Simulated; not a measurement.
H5AlNSi, SMILES `[AlH2][N+][SiH3]` (charge 1, multiplicity 3).

Z-matrix (Å, degrees):
```
N
Si 1 1.7868
H 2 1.4764 1 104.52
H 2 1.4782 3 115.17 1 112.95
H 2 1.4807 3 114.72 4 135.88
Al 1 1.9242 5 144.49 2 179.16
H 6 1.5576 1 109.26 5 104.19
H 6 1.5579 7 141.62 1 179.90
```
Charge +1, spin multiplicity 3.

Frozen-core energies in 6-31g from the program at a geometry from B3LYP-D3(BJ)/def2-TZVP; the HF reference has <S^2> = 2.02 and the T1 diagnostic is 0.022.

```json
[
 {"level": "HF", "energy (Ha)": "-587.80223", "difference from CCSDT(Q) (mHa)": "186.80"},
 {"level": "MP2", "energy (Ha)": "-587.94062", "difference from CCSDT(Q) (mHa)": "48.41"},
 {"level": "CCSD", "energy (Ha)": "-587.98464", "difference from CCSDT(Q) (mHa)": "4.39"},
 {"level": "CCSD(T)", "energy (Ha)": "-587.98775", "difference from CCSDT(Q) (mHa)": "1.28"},
 {"level": "CCSDT", "energy (Ha)": "-587.98882", "difference from CCSDT(Q) (mHa)": "0.21"},
 {"level": "CCSDT(Q)", "energy (Ha)": "-587.98903", "difference from CCSDT(Q) (mHa)": "0.00"}
]
```
